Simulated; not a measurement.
Calculated with an electronic-structure code (gas phase, PBE0-D4/def2-TZVP geometries, no zero-point term in ΔE). CCSD(T)/CBS adds triple-zeta CCSD(T) − MP2 to the extrapolated MP2 energy (def2 sets, frozen cores). This one scheme is used for every species. Functionals use def2-TZVPP. One conformer a species, not always the lowest.

`OC1([SiH2]F)BC1` + `BO` → `B[SiH2]F` + `OC1(O)BC1`  (redistribution)

```
             level  ΔE (kJ/mol)  difference from CCSD(T)/CBS
           PBE0-D4        222.8                        -10.2
            B2PLYP        232.8                         -0.2
              PBE0        219.6                        -13.4
     HF/def2-TZVPP        218.1                        -14.9
    MP2/def2-TZVPP        245.2                         12.2
CCSD(T)/def2-TZVPP        231.0                         -2.0
    MP2/def2-QZVPP        246.8                         13.8
SCS-MP2/def2-QZVPP        240.0                          7.0
     MP2/CBS(def2)        247.3                         14.3
    CCSD/CBS(def2)        230.0                         -3.0
       CCSD(T)/CBS        233.0                            0
```

Largest T1 diagnostic among the species: 0.014.

The D4 term adds +5.5 kJ/mol with B3LYP and +3.2 kJ/mol with PBE0; it sums over pairs of atoms, weighted by their polarisabilities, and B3LYP, whose exchange is more repulsive, gets the larger term. In def2-TZVPP, CCSD(T) changes the Hartree–Fock value by +12.8 kJ/mol (the triples alone add +3.0 kJ/mol) and MP2 changes it by +27.1 kJ/mol.

B3LYP here is the variant with VWN-RPA as its local correlation; programs differ in this.

CCSD(T)/CBS has its own doubt, a few kJ/mol and more with outer-core shells, so smaller differences from it don't rank the levels.

Wall-clock times of runs on species here (5 to 12 atoms): PBE0-D4/def2-TZVPP single point (4 runs), 0.65 to 4 s each on 2 to 4 threads; MP2/def2-QZVPP single point (3 runs), 6.5 to 34 s each on 2 to 4 threads; PBE0-D4/def2-TZVP vibrational analysis (3 runs), 13 s to 2.6 min each on 2 threads; CCSD(T)/def2-TZVPP single point (4 runs), 2.5 s to 5.7 min each on 2 to 4 threads. They ran on various Arm Neoverse and Intel Xeon processors (where recorded). Some hosts were shared, so the times are rough. The program was a development build.
